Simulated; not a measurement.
Ideal-gas functions of `[CH3][Ti]([OH])([Cl])[Cl]` at 400 K and 1 bar, from a frequency run at PBE0-D4/def2-TZVP.

Molar mass 150.82 g/mol, point group Cs (symmetry number 1), electronic degeneracy 1, moments of inertia 212.721, 319.179, 372.8 u Å². Harmonic wavenumbers (cm⁻¹, unscaled): 104, 113, 135, 138, 144, 178, 184, 299, 417, 463, 557, 559, 588, 831, 1153, 1402, 1403, 3031, 3137, 3142, 3956.

Use S(trans) = R[1.5 ln M + 2.5 ln T − 1.1517]; rotational temperatures θ = 24.2544 K / I; S(rot) = R[ln(√π/σ · √(T³/θAθBθC)) + 1.5]; for each mode x = 1.438777 ν̃/T, S = R[x/(eˣ − 1) − ln(1 − e⁻ˣ)] and H = RT x/(eˣ − 1); 1 cm⁻¹ = 0.0119627 kJ/mol; R = 8.31446 J/(mol·K).

By hand: the entropy, in J/(mol·K).

Translation 177.5. Rotation: θ = 0.114, 0.076, 0.0651 K, giving 123.1. Vibration, mode by mode: 16.54, 15.86, 14.40, 14.22, 13.88, 12.16, 11.90, 8.10, 5.68, 4.97, 3.80, 3.78, 3.48, 1.75, 0.69, 0.33, 0.33, 0.00, 0.00, 0.00, 0.00, in all 131.9. Electronic 0.0. Sum 432.5 J/(mol·K).

By hand: H − E and G − E in kJ/mol, counted from the electronic energy.

Zero-point energy ½ × 21934 × 0.0119627 = 131.2; thermal vibration 26.4; translation, rotation and pV give 4 RT = 13.3. H − E = 170.9 kJ/mol, and G − E = 170.9 − 400 × 432.5/1000 = -2.1 kJ/mol.

Vibration gives 30 % of the entropy, 74.9 J/(mol·K) of it from the modes under 150 cm⁻¹: soft modes count most, and the harmonic formula is weakest for them. The sum counts one conformer and one mirror image; others add a mixing term.

Wall times of runs on this molecule (9 atoms): PBE0-D4/def2-TZVP relaxation, 29 s; PBE0-D4/def2-TZVP vibrational analysis, 1.9 min. They ran on 4 threads of Intel Xeon Platinum 8488C. The hosts were shared with other jobs. The program was a development build.
